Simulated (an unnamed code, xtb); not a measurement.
## Ligand exchange: GeH3(CH3) + BH(CH3)(SH) → GeH3(SH) + BH(CH3)2

Species: GeH3(CH3), singlet; BH(CH3)(SH), singlet; GeH3(SH), singlet; BH(CH3)2, singlet. The partners trade CH3 for SH: Ge–CH3 and B–SH bonds give way to Ge–SH and B–CH3.

Shapes, held fixed at every level: PBE0-D4/def2-TZVP. Flexible molecules stand in one conformer, not always the lowest. Programs: unnamed code, xtb 6.7.1, xtb 6.7.1 later snapshot. The zero-point and thermal change to 298 K, harmonic and unscaled (PBE0-D4/def2-TZVP), is -2.7 kJ/mol.

```json
{"level": "GFN0-xTB", "kind": "semi-empirical", "ΔH(298 K) (kJ/mol)": "-96.3", "less CCSD(T)/def2-TZVPP": "-133.3", "core time (sum over the molecules)": "–"}
{"level": "HF/def2-SVP", "kind": "Hartree–Fock", "ΔH(298 K) (kJ/mol)": "+24.9", "less CCSD(T)/def2-TZVPP": "-12.1", "core time (sum over the molecules)": "–"}
{"level": "PBE-D4/def2-TZVPP", "kind": "GGA", "ΔH(298 K) (kJ/mol)": "+34.8", "less CCSD(T)/def2-TZVPP": "-2.2", "core time (sum over the molecules)": "17 s"}
{"level": "PBE0-D4/def2-TZVPP", "kind": "global hybrid", "ΔH(298 K) (kJ/mol)": "+31.9", "less CCSD(T)/def2-TZVPP": "-5.1", "core time (sum over the molecules)": "19 s"}
{"level": "r2SCAN0-D4/def2-TZVPP", "kind": "global hybrid", "ΔH(298 K) (kJ/mol)": "+31.1", "less CCSD(T)/def2-TZVPP": "-5.9", "core time (sum over the molecules)": "32 s"}
{"level": "wB97M-V/def2-TZVPP", "kind": "range-separated hybrid", "ΔH(298 K) (kJ/mol)": "+30.3", "less CCSD(T)/def2-TZVPP": "-6.7", "core time (sum over the molecules)": "66 s"}
{"level": "CCSD(T)/def2-SVP", "kind": "coupled cluster or CI", "ΔH(298 K) (kJ/mol)": "+44.1", "less CCSD(T)/def2-TZVPP": "+7.1", "core time (sum over the molecules)": "15 s"}
{"level": "CCSD/def2-SVP", "kind": "coupled cluster or CI", "ΔH(298 K) (kJ/mol)": "+41.0", "less CCSD(T)/def2-TZVPP": "+4.0", "core time (sum over the molecules)": "–"}
{"level": "CCSD(T)/def2-TZVPP", "kind": "coupled cluster or CI", "ΔH(298 K) (kJ/mol)": "+37.0", "less CCSD(T)/def2-TZVPP": "0.0", "core time (sum over the molecules)": "3.6 min"}
```

The highest level, CCSD(T)/def2-TZVPP, gives ΔH(298 K) = +37.0 kJ/mol; the levels span -96.3 to +44.1. They disagree on the sign: 8 of 9 are positive. GFN0-xTB strays far from the other rows. The column of differences is taken from that level and isn't an error. No measured value is set beside it here. Relativity is left out for Ge. Outer-core shells of Ge are correlated, in sets that cover them unevenly. Core time is wall time times threads, on shared x86 and Arm servers, and rough.

Cost: 43 timed runs behind this, on 1 to 2 threads of various AMD EPYC, Arm Neoverse and Intel Xeon processors (where recorded). Of these: PBE-D4/def2-TZVPP single point in the unnamed code (4 runs, 6 to 10 atoms), 1.5 to 2.6 s each on 2 threads; wB97M-V/def2-TZVPP single point in the unnamed code (4 runs, 6 to 10 atoms), 6.5 to 11 s each on 2 threads; PBE0-D4/def2-TZVP vibrational analysis in the unnamed code (4 runs, 6 to 10 atoms), 33 to 88 s each on 2 threads. The times give a sense of scale, and aren't a controlled comparison. Some hosts were shared, so the times are rough. The unnamed code was a development build.
